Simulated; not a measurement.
**Molecular dynamics of Pd12CF2**

Input:

```yaml
crystal:
  lattice:
    - [5.501291, 0.0, 0.0]
    - [2.750645, 4.764258, 0.0]
    - [0.0, 0.0, 19.491785]
  atoms:
    - { symbol: Pd, position: [0.1666667, 0.1666667, 0.0513037] }
    - { symbol: Pd, position: [0.6666667, 0.1666667, 0.0513037] }
    - { symbol: Pd, position: [0.1666667, 0.6666667, 0.0513037] }
    - { symbol: Pd, position: [0.6666667, 0.6666667, 0.0513037] }
    - { symbol: Pd, position: [-0.1666667, 0.3333333, 0.1665262] }
    - { symbol: Pd, position: [0.3333333, 0.3333333, 0.1665262] }
    - { symbol: Pd, position: [-0.1666667, 0.8333333, 0.1665262] }
    - { symbol: Pd, position: [0.3333333, 0.8333333, 0.1665262] }
    - { symbol: Pd, position: [0.0, 0.0, 0.2817487] }
    - { symbol: Pd, position: [0.5, 0.0, 0.2817487] }
    - { symbol: Pd, position: [0.0, 0.5, 0.2817487] }
    - { symbol: Pd, position: [0.5, 0.5, 0.2817487] }
    - { symbol: C, position: [0.6373633, 0.1706353, 0.4837686] }
    - { symbol: F, position: [0.8542339, 0.0837395, 0.5237855] }
    - { symbol: F, position: [0.4204927, 0.2575312, 0.5237855] }
basis:
  ecutwfc: 420.0
kpoints:
  mp_grid: { grid: [3, 3, 1] }
hamiltonian:
  xc: lda
  pseudopotentials: { kind: paw, paw: { folder: soft_1 } }
scf:
  occupations: { method: fermi_dirac, width: 0.15 }
  lower_state_search: "off"
  max_iter: 98
md:
  timestep: 15.0
  n_steps: 190
  ensemble: nve
  initial_velocities: zero
  seed: 560534
  initial_site_velocities:
    - { site: 12, velocity: [0.002125, 0.0, -0.005837] }
    - { site: 13, velocity: [0.002125, 0.0, -0.005837] }
    - { site: 14, velocity: [0.002125, 0.0, -0.005837] }
  constraints: [{ sites: [0, 1, 2, 3] }]
```

Run as:

```bash
$ dft run input.yaml --threads 4 --pin off --max-ram 10240MiB --backend cpu --events-out ev --progress --plain --runs-dir out
```

It starts from an unrelaxed structure (largest force component 0.43 eV/Å).

Output, in part (step lines):

```
md step     0: t =     0.00 fs  T =    70.3 K  F+E_penalty+E_count = -83956.20036731 eV  E_kin = 0.099995 eV  conserved = -83956.10037227 eV  (16 SCF iters)
md step     1: t =    15.00 fs  T =    84.4 K  F+E_penalty+E_count = -83956.22176806 eV  E_kin = 0.119996 eV  conserved = -83956.10177245 eV  (10 SCF iters)
md step     2: t =    30.00 fs  T =   180.6 K  F+E_penalty+E_count = -83956.19038062 eV  E_kin = 0.256744 eV  conserved = -83955.93363671 eV  (11 SCF iters)
md step     3: t =    45.00 fs  T = 32974.4 K  F+E_penalty+E_count = -83948.16381911 eV  E_kin = 46.885028 eV  conserved = -83901.27879144 eV  (13 SCF iters)
md step     4: t =    60.00 fs  T = 127304.8 K  F+E_penalty+E_count = -83948.01876015 eV  E_kin = 181.009603 eV  conserved = -83767.00915704 eV  (28 SCF iters)
md step     5: t =    75.00 fs  T = 249547.0 K  F+E_penalty+E_count = -83933.17238345 eV  E_kin = 354.820850 eV  conserved = -83578.35153368 eV  (16 SCF iters)
md step     6: t =    90.00 fs  T = 655684.8 K  F+E_penalty+E_count = -83937.52731265 eV  E_kin = 932.292001 eV  conserved = -83005.23531143 eV  (27 SCF iters)
md step     7: t =   105.00 fs  T = 678354.0 K  F+E_penalty+E_count = -83948.57772079 eV  E_kin = 964.524351 eV  conserved = -82984.05336972 eV  (18 SCF iters)
md step     8: t =   120.00 fs  T = 765417.7 K  F+E_penalty+E_count = -83942.66484426 eV  E_kin = 1088.316812 eV  conserved = -82854.34803224 eV  (20 SCF iters)
md step     9: t =   135.00 fs  T = 82786146.7 K  F+E_penalty+E_count = -83399.58923482 eV  E_kin = 117710.309640 eV  conserved = 34310.72040485 eV  (22 SCF iters)
md step    10: t =   150.00 fs  T = 721293350.0 K  F+E_penalty+E_count = -82837.20083524 eV  E_kin = 1025578.154121 eV  conserved = 942740.95328545 eV  (37 SCF iters)
md step    11: t =   165.00 fs  T = 1904255251.5 K  F+E_penalty+E_count = -83912.88196931 eV  E_kin = 2707584.349585 eV  conserved = 2623671.46761530 eV  (25 SCF iters)
md step    12: t =   180.00 fs  T = 1878252042.7 K  F+E_penalty+E_count = -83587.04467818 eV  E_kin = 2670611.427312 eV  conserved = 2587024.38263352 eV  (19 SCF iters)
md step    13: t =   195.00 fs  T = 1852161642.2 K  F+E_penalty+E_count = -83876.78019289 eV  E_kin = 2633514.530829 eV  conserved = 2549637.75063622 eV  (33 SCF iters)
md step    14: t =   210.00 fs  T = 1853403225.5 K  F+E_penalty+E_count = -83930.85784021 eV  E_kin = 2635279.888501 eV  conserved = 2551349.03066110 eV  (23 SCF iters)
md step    15: t =   225.00 fs  T = 1961270301.1 K  F+E_penalty+E_count = -82582.50171323 eV  E_kin = 2788651.767303 eV  conserved = 2706069.26558996 eV  (26 SCF iters)
md step    16: t =   240.00 fs  T = 2252489072.5 K  F+E_penalty+E_count = -83801.61867448 eV  E_kin = 3202724.086199 eV  conserved = 3118922.46752460 eV  (27 SCF iters)
md step    17: t =   255.00 fs  T = 2301169065.2 K  F+E_penalty+E_count = -83919.26595940 eV  E_kin = 3271940.219966 eV  conserved = 3188020.95400641 eV  (21 SCF iters)
md step    18: t =   270.00 fs  T = 2175378681.0 K  F+E_penalty+E_count = -83325.69866305 eV  E_kin = 3093083.905765 eV  conserved = 3009758.20710213 eV  (21 SCF iters)
md step    19: t =   285.00 fs  T = 2253033184.6 K  F+E_penalty+E_count = -83921.38652827 eV  E_kin = 3203497.737344 eV  conserved = 3119576.35081525 eV  (22 SCF iters)
md step    20: t =   300.00 fs  T = 2384756412.4 K  F+E_penalty+E_count = -82039.81359252 eV  E_kin = 3390789.724560 eV  conserved = 3308749.91096720 eV  (29 SCF iters)
md step    21: t =   315.00 fs  T = 2796042578.5 K  F+E_penalty+E_count = -83821.94374727 eV  E_kin = 3975581.067875 eV  conserved = 3891759.12412799 eV  (31 SCF iters)
md step    22: t =   330.00 fs  T = 2894247005.7 K  F+E_penalty+E_count = -83387.83395859 eV  E_kin = 4115214.013546 eV  conserved = 4031826.17958716 eV  (16 SCF iters)
```

The calculation hadn't finished when its time ran out. The conserved energy changed by up to 2.7e+08 meV per atom, so the integration failed: the time step of 15 fs is too long for the fastest motions that this run met, and the later frames carry no physical meaning.

Mean squared displacements from the first frame to the last: Pd 124835.48 Å², C 133239.12 Å², F 42088117.26 Å².

Last frame:

```xyz
15
Lattice="5.5013 0.0000 0.0000 2.7506 4.7643 0.0000 0.0000 0.0000 19.4918" Properties=species:S:1:pos:R:3
Pd 1.375 0.794 1.000
Pd 4.126 0.794 1.000
Pd 2.751 3.176 1.000
Pd 5.501 3.176 1.000
Pd 15.338 40.452 -6.272
Pd 12.089 -24.856 34.503
Pd -79.309 -201.674 243.311
Pd 849.358 563.923 -466.165
Pd -3.595 4.481 2.669
Pd -91.948 288.040 -212.248
Pd 0.541 -4.085 4.375
Pd 4.913 16.365 13.078
C 117.833 160.829 -298.256
F -3392.566 -769.230 129.206
F 3328.203 7473.125 -2257.097
```

Time of the run: 78 min on 4 threads of Arm Neoverse V2 (shared host), peak memory 1.9 GiB.
